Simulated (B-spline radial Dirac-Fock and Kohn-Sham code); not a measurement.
## 3d5/2 emission of Md⁵⁺

System: Md⁵⁺, [Rn] 5f10.

Level of theory: one-electron (LDA, Dirac) transition rates at Dirac-Fock energies; a radial atomic solver.

```
       line  multipole  energy (eV)  width (meV)  share (%)
Mζ1 (M5-N3)         E1       3190.5         7.70       2.49
Mα2 (M5-N6)         E1       4001.1         13.3       4.30
Mα1 (M5-N7)         E1       4020.1          261       84.4
      M5-O3         E1       4333.7         1.93      0.623
      M5-P3         E1       4613.1        0.358      0.116
      M5-O6         E1       4619.8         1.21      0.390
      M5-O7         E1       4622.4         23.7       7.65
```

The listed lines hold 100.0 % of the radiative rate. The radiative width is 0.309 eV in the length form and 0.310 eV in the velocity form; the two differ because the transition energies are not eigenvalue differences of the potential that gave the orbitals.

Values without a named source are computed, but for edge energies of neutral atoms, which are taken from tables.
